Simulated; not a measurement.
Results of a calculation; reference values are marked as such.
Dy2+, configuration [Xe] 4f10 (the NIST ground configuration). Code: a radial shooting solver on a logarithmic mesh with Libxc functionals. Model: Dirac Kohn-Sham, LDA (Slater exchange, VWN5 correlation), spin-unpolarised, spherical densities, finite nucleus; open shells are shared between the two j in proportion to 2j + 1; Fermi nuclear charge, rms radius 5.2218 fm.

Spin-orbit splittings of the eigenvalues, e(l+1/2) - e(l-1/2), with zeta = 2 splitting/(2l+1) and mean radii in bohr:

shell  occ.  splitting (eV)  zeta (eV)  <r> j=l-1/2  <r> j=l+1/2
2p        6           799.3      532.8      0.07440      0.08146
3p        6           165.9      110.6       0.2239       0.2373
3d       10           36.27      14.51       0.2097       0.2139
4p        6           37.26      24.84       0.5405       0.5715
4d       10           6.745      2.698       0.6039       0.6149
4f       10          0.8840     0.2526       0.8564       0.8743
5p        6           4.784      3.189        1.464        1.568

Time and hardware: the calculation behind this took 0.17 s on one thread (processor not recorded).
